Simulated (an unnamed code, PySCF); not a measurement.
Ga(F)2(Cl)(NH3) (ClF2GaH3N), SMILES N.[F][Ga]([F])[Cl] (of its parts, which are bonded in the computed structure), neutral, multiplicity 1. Atoms are numbered in the order given.

```xyz
8

Ga     0.1121    -0.2079     0.2299
F      1.8422    -0.0746     0.5134
F     -0.7590    -1.2464     1.3497
Cl    -0.9127     1.5185    -0.5386
N      0.1780    -1.4975    -1.3709
H     -0.2675    -1.1009    -2.1994
H     -0.2998    -2.3658    -1.1232
H      1.1524    -1.7115    -1.5908
```

Coordinates come from a PBE0-D3(BJ)/def2-SVP optimisation. The structure was generated by enumeration; whether it is a known compound was not checked.

Two levels are set side by side: PBE-D3(BJ)/def2-SVP (unnamed code) and PBE0-D3(BJ)/def2-SVP (unnamed code). Each level has its own optimised geometry; the coordinates shown are those of the second. Frequencies come from the Hessian of PySCF at each geometry. Differences are taken from unrounded values.

```json
[
 {"quantity": "mean bond length (Å)", "PBE0-D3(BJ)": "1.541"},
 {"quantity": "bond Ga1–F2 (Å)", "PBE0-D3(BJ)": "1.758"},
 {"quantity": "bond Ga1–F3 (Å)", "PBE0-D3(BJ)": "1.758"},
 {"quantity": "bond Ga1–Cl4 (Å)", "PBE0-D3(BJ)": "2.150"},
 {"quantity": "bond Ga1–N5 (Å)", "PBE0-D3(BJ)": "2.057"},
 {"quantity": "bond N5–H6 (Å)", "PBE0-D3(BJ)": "1.021"},
 {"quantity": "bond N5–H7 (Å)", "PBE0-D3(BJ)": "1.022"},
 {"quantity": "bond N5–H8 (Å)", "PBE0-D3(BJ)": "1.022"},
 {"quantity": "highest harmonic wavenumber (cm⁻¹)", "PBE0-D3(BJ)": "3627"},
 {"quantity": "mean harmonic wavenumber (cm⁻¹)", "PBE0-D3(BJ)": "1090"},
 {"quantity": "zero-point energy (kcal/mol)", "PBE0-D3(BJ)": "28.04"}
]
```

What does PBE-D3(BJ) give, and how far is it from PBE0-D3(BJ)? (An estimate is asked for; the answer gives what the named calculation found.)


```tsv
quantity	PBE-D3(BJ)	PBE-D3(BJ) minus PBE0-D3(BJ)
mean bond length (Å)	1.556	0.015
bond Ga1–F2 (Å)	1.776	0.018
bond Ga1–F3 (Å)	1.776	0.018
bond Ga1–Cl4 (Å)	2.167	0.017
bond Ga1–N5 (Å)	2.081	0.025
bond N5–H6 (Å)	1.030	0.009
bond N5–H7 (Å)	1.030	0.008
bond N5–H8 (Å)	1.030	0.008
highest harmonic wavenumber (cm⁻¹)	3513	-115
mean harmonic wavenumber (cm⁻¹)	1050	-40
zero-point energy (kcal/mol)	27.02	-1.02
```

Exact exchange shortens and stiffens bonds; PBE has none. Differences between two approximate levels are no errors against the true value.
